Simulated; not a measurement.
The neodymium ion Nd4+, configuration [Xe] 4f2 (the NIST ground configuration).

All-electron calculation, Dirac Kohn-Sham, LDA (Slater exchange, Perdew-Wang correlation), spin-unpolarised, spherical densities, finite nucleus; open shells are shared between the two j in proportion to 2j + 1; Fermi nuclear charge, rms radius 4.9123 fm. Program: a radial shooting solver on a logarithmic mesh with Libxc functionals.

Energy parts (hartree):
total: -9619.5130
kinetic: 10371.0057
electron-nucleus: -23405.9367
Hartree: 3629.7390
exchange-correlation: -214.3210

Orbitals (lengths in bohr, moments of r in powers of bohr; <r^-3> diverges for s and p1/2; r(90%) holds 90 % of the orbital's charge):
| orbital | occ. | eigenvalue (hartree) | <r^-3> | r(90%) | <r> | small-component weight |
|---|---|---|---|---|---|---|
| 1s1/2 | 2 | -1593.622 | - | 0.0427 | 0.02365 | 4.95e-02 |
| 2s1/2 | 2 | -259.2994 | - | 0.156 | 0.1006 | 1.08e-02 |
| 2p1/2 | 2 | -245.5272 | - | 0.139 | 0.08426 | 1.09e-02 |
| 2p3/2 | 4 | -226.4434 | 7943 | 0.147 | 0.09067 | 1.02e-02 |
| 3s1/2 | 2 | -57.80165 | - | 0.391 | 0.2663 | 3.34e-03 |
| 3p1/2 | 2 | -51.90462 | - | 0.385 | 0.2559 | 3.29e-03 |
| 3p3/2 | 4 | -48.09832 | 1630 | 0.402 | 0.2684 | 3.10e-03 |
| 3d3/2 | 4 | -37.78189 | 269.8 | 0.375 | 0.2396 | 2.98e-03 |
| 3d5/2 | 6 | -36.95874 | 243.5 | 0.380 | 0.2435 | 2.92e-03 |
| 4s1/2 | 2 | -13.00453 | - | 0.869 | 0.6051 | 1.06e-03 |
| 4p1/2 | 2 | -10.77258 | - | 0.903 | 0.6204 | 9.89e-04 |
| 4p3/2 | 4 | -9.93001 | 361.8 | 0.943 | 0.6483 | 9.23e-04 |
| 4d3/2 | 4 | -6.24525 | 50.50 | 1.04 | 0.6924 | 7.75e-04 |
| 4d5/2 | 6 | -6.09432 | 45.11 | 1.05 | 0.7021 | 7.58e-04 |
| 5s1/2 | 2 | -3.05710 | - | 1.99 | 1.397 | 2.55e-04 |
| 5p1/2 | 2 | -2.40347 | - | 2.20 | 1.531 | 2.13e-04 |
| 5p3/2 | 4 | -2.26261 | 60.40 | 2.30 | 1.599 | 1.97e-04 |
| 4f5/2 | 0.857143 | -1.85185 | 6.244 | 1.49 | 0.8954 | 4.53e-04 |
| 4f7/2 | 1.14286 | -1.83280 | 6.079 | 1.50 | 0.9025 | 4.47e-04 |

The highest occupied level is 4f7/2 at -49.873 eV. Summed over all electrons, <r^2> = 33.83 bohr^2, which gives a Langevin (diamagnetic) susceptibility term of -26.8 x 10^-6 cm^3/mol. The electron density at the nucleus is 4.518e+05 e/bohr^3.

Cost: the run behind this took 0.13 s of wall time on one thread (processor not recorded).
